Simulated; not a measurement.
Species: Fr III. Configuration: [Hg] 6p5. All-electron calculation, scalar-relativistic Kohn-Sham, r2SCAN, spin-polarised, spherical densities, finite nucleus; open shells are filled with parallel spins first (spin-orbit coupling, left out, can overturn this in heavy ions); meta-GGA in the generalised Kohn-Sham scheme; Fermi nuclear charge, rms radius 5.6951 fm. Program: a radial shooting solver on a logarithmic mesh with Libxc functionals.

X-ray form factor f0, the Fourier transform of the density (f0(0) = 85):

| sin(theta)/lambda (1/angstrom) | f0 (electrons) |
|---|---|
| 0.05 | 83.976 |
| 0.1 | 81.188 |
| 0.15 | 77.314 |
| 0.2 | 73.059 |
| 0.25 | 68.901 |
| 0.3 | 65.043 |
| 0.4 | 58.251 |
| 0.5 | 52.388 |
| 0.6 | 47.266 |
| 0.8 | 39.040 |
| 1 | 32.845 |
| 1.25 | 26.770 |
| 1.5 | 22.056 |
| 2 | 16.281 |

Cost: the run behind this took 0.25 s on one thread (processor not recorded).
